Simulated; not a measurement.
CH9NO2Si2, SMILES O[SiH](O)CN[SiH3].

The structure is a stationary point at B3LYP-D3(BJ)/def2-SVP. The structure was generated by enumeration, and PubChem lists no compound with its InChIKey, so it may never have been made. The values are those of a single conformer.

Two levels are set side by side: PBE/def2-SVPD and CAM-B3LYP/def2-SVPD. Energy differences of separate SCF runs at the same geometry; the states with an electron removed or added have multiplicity 2 and 2. Differences are taken from unrounded values.

```
quantity                           CAM-B3LYP
---------------------------------  ---------
vertical ionisation energy (eV)         9.20
vertical singlet–triplet gap (eV)       5.67
```

What does PBE give, and how far is it from CAM-B3LYP? (An estimate is asked for; the answer gives what the named calculation found.)


```json
[
 {"quantity": "vertical ionisation energy (eV)", "PBE": "8.77", "PBE minus CAM-B3LYP": "-0.44"},
 {"quantity": "vertical singlet–triplet gap (eV)", "PBE": "5.04", "PBE minus CAM-B3LYP": "-0.63"}
]
```
